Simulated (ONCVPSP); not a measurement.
# Building the ONCV potential for Gd (Wu-Cohen, fully relativistic).

Input for ONCVPSP 4.0.1:

```
# ATOM AND REFERENCE CONFIGURATION
# atsym  z   nc   nv     iexc    psfile
  Gd 64.00    9    5  -118130      upf
#
#   n    l    f
    1    0    2.00
    2    0    2.00
    2    1    6.00
    3    0    2.00
    3    1    6.00
    3    2   10.00
    4    0    2.00
    4    1    6.00
    4    2   10.00
    4    3    7.00
    5    0    2.00
    5    1    6.00
    5    2    2.00
    6    0    1.00
#
# PSEUDOPOTENTIAL AND OPTIMIZATION
# lmax
    3
#
#   l,   rc,      ep,       ncon, nbas, qcut
    0    1.70    0.00    5    9    6.30
    1    2.35    0.00    3    7    5.00
    2    2.25    0.00    4    9    4.20
    3    1.50    0.00    3    8   13.80
#
# LOCAL POTENTIAL
# lloc, lpopt,  rc(5),   dvloc0
    3    5    1.50    0.00
#
# VANDERBILT-KLEINMAN-BYLANDER PROJECTORs
# l, nproj, debl
    0    2    1.70
    1    2    3.50
    2    1    1.10
    3    0    0.70
#
# MODEL CORE CHARGE
# icmod, fcfact, rcfact
    0    0.00    0.00
#
# LOG DERIVATIVE ANALYSIS
# epsh1, epsh2, depsh
   -3.00    5.00    0.02
#
# OUTPUT GRID
# rlmax, drl
    6.00    0.01
#
# TEST CONFIGURATIONS
# ncnf
    4
# nvcnf
#   n    l    f
    5
    4    3    7.00
    5    0    2.00
    5    1    6.00
    5    2    1.00
    6    0    2.00
#
    5
    4    3    7.00
    5    0    2.00
    5    1    6.00
    5    2    1.00
    6    0    1.00
#
    5
    4    3    7.00
    5    0    2.00
    5    1    6.00
    5    2    1.00
    6    0    0.00
#
    5
    4    3    7.00
    5    0    2.00
    5    1    6.00
    5    2    2.00
    6    0    0.00
#
```

Command:

```bash
oncvpspr.x < Gd.dat > Gd.out
```

The program printed (shortened: citation, most of the input echo, consistency checks and plot data are left out):

```
ONCVPSP  (Optimized Norm-Conservinng Vanderbilt PSeudopotential)
relativistic version 4.0.1

#   n    l    f        energy (Ha)
    1    0    2.00    -1.8391416D+03
    2    0    2.00    -3.0346320D+02
    2    1    6.00    -2.6259592D+02    -2.8817204D+02
    3    0    2.00    -6.7228157D+01
    3    1    6.00    -5.5353515D+01    -6.0598932D+01
    3    2   10.00    -4.2753406D+01    -4.3896153D+01
    4    0    2.00    -1.3493899D+01
    4    1    6.00    -9.7437233D+00    -1.0913185D+01
    4    2   10.00    -5.2789790D+00    -5.4904136D+00
    4    3    7.00    -2.5501890D-01    -2.8276173D-01
    5    0    2.00    -1.7716768D+00
    5    1    6.00    -9.0504807D-01    -1.0638185D+00
    5    2    2.00    -6.1040668D-02    -6.9597257D-02
    6    0    1.00    -1.3556711D-01

Reference configufation results
  iterations    36
  all-electron total energy (Ha)   -1.12790694D+04

Begin loop to  construct optimized pseudo wave functions
and semi-local pseudopoentials for all angular momenta

Calculating optimized projector #   1

 for l=   0

    Fraction of norm inside rc  0.811507
    Optimizing pswf for qcut=   6.29 a_B^-1,  ecut=  19.79 Ha
    Residual kinetic energy error=  2.55D-04 Ha
 ERROR pspot:  first pseudo wave function has node,          program will stop
 ERROR pspot: try changing psp parameters for this l
```

The run stopped because the optimised pseudo-wave of the first projector has a node, so the radial equation cannot be inverted for a potential.

The run took about 0.43 s on one core of a shared server CPU.
